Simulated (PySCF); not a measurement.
**Substituent chemical shifts**

Parent skeleton `[F:1][SiH:2]1[CH2:3][CH2:4][C:5](=[S:6])[CH2:7]1`; one hydrogen on atom 4 is replaced by X. Hydrogens on one atom are averaged.

Computational details: shieldings: GIAO PBE0/pcSseg-1, geometry from GFN2-xTB, in PySCF (one computed conformer, averaged over atoms made equivalent by symmetry, fast rotation or ring inversion, non-relativistic, gas phase).

Scale: ¹⁹F vs CFCl3; ²⁹Si, ¹³C, ¹H against TMS; ³³S against CS2 (reference shieldings calculated alike).

Q: Order these by the shift of C7, most shielded first.
A. X = iPr
B. X = SCH3
C. X = cPr
D. X = SSiH3
E. X = F

A: B (36.1 ppm), D (37.7 ppm), C (40.9 ppm), E (43.6 ppm), A (51.4 ppm).

Q: Order these by the shift of Si2, most shielded first.
A. X = SCH3
B. X = F
C. X = iPr
D. X = SH

A: B (27.7 ppm), C (30.9 ppm), D (32.7 ppm), A (34.8 ppm).

Unscaled 19F shifts against computed CFCl3 carry errors that often reach 10 to 50 ppm.

Cost: 9 timed runs behind this (PBE0/pcSseg-1 NMR shielding; inputs of 14 to 23 atoms) took 57 s to 2.4 min of wall time each (median 1.7 min), on one thread of Arm Neoverse N1. The hosts were shared, so the times are rough.
